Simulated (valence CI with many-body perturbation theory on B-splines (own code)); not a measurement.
Results of a calculation; reference values are marked as such.
**Pm55+: what the settings do**

Method: relativistic CI+MBPT: four valence electrons over a frozen Dirac-Fock core [He], a basis of 6 s, 6 p, 5 d, 3 f, 1 g functions for each j, with the one-electron correlation potential Σ1, the two-electron term Σ2, the three-electron term Σ3, Breit, model QED; selected CI, second order for the rest, scaled by the run's own slope (own B-spline code, finite nucleus).

The last digits are not significant, and no measured levels were compared; by estimate large intervals hold to a few tenths of a per cent, small ones and those within an open d or f shell to about a per cent.

The reference run has the lowest level (2s^2 2p1/2^2) J=0 and an ionisation energy of 11820.4 eV. Its largest variational space holds 9876 state functions.

Levels are named by their leading jj configuration (3d3/2^4 stands for four electrons in 3d with j = 3/2), which in mixed levels can hold well under half, so a name can repeat and another be missing. Letters in brackets count levels of one name in rising energy.

Changed runs:
A. three-electron term on → off
B. size limit of the variational space 10000 → 6000
C. size limit of the variational space 10000 → 3000; second order for the rest on → off
D. correlating orbitals by l 3 3 3 2 1 → 2 2 1 1 0; natural orbitals for correlation on → off (bad on purpose)

Excitation energies of the reference run in cm⁻¹, and shifts in cm⁻¹:

```tsv
Level	Reference	A	B	C	D
(2s^2 2p1/2 2p3/2) J=1	4683070	-65	-0.1	+620	-1645
(2s^2 2p1/2 2p3/2) J=2	4820410	+168	0	+840	-165
(2s 2p1/2^2 2p3/2) J=2	6481370	+269	-0.1	+683	-840
(2s 2p1/2^2 2p3/2) J=1	7043050	+916	+0.1	+515	+3914
(2s^2 2p3/2^2) J=2	9629290	+193	0	+709	-1609
(2s^2 2p3/2^2) J=0	10015600	+613	0	0	-563
(2s 2p1/2 2p3/2^2) J=2 [a]	10992700	+149	0	+514	-3927
(2s 2p1/2 2p3/2^2) J=3	11308500	+451	+0.1	+317	-526
(2s 2p1/2 2p3/2^2) J=0	11671600	+640	0	0	+1111
(2s 2p1/2 2p3/2^2) J=1 [a]	11814400	+991	+0.3	+501	+2117
(2s 2p1/2 2p3/2^2) J=2 [b]	11896600	+1069	+0.2	+663	+3951
(2s 2p1/2 2p3/2^2) J=1 [b]	11923300	+961	+0.2	+537	+3025
Ionisation energy (eV)	11820.4	+0.11	0	0	-1.0
```

Timing: 5 timed runs behind this took 3 to 7.2 s of wall time each (median 6 s), on one thread of Arm Neoverse V2. The hosts were shared, so the times are rough.
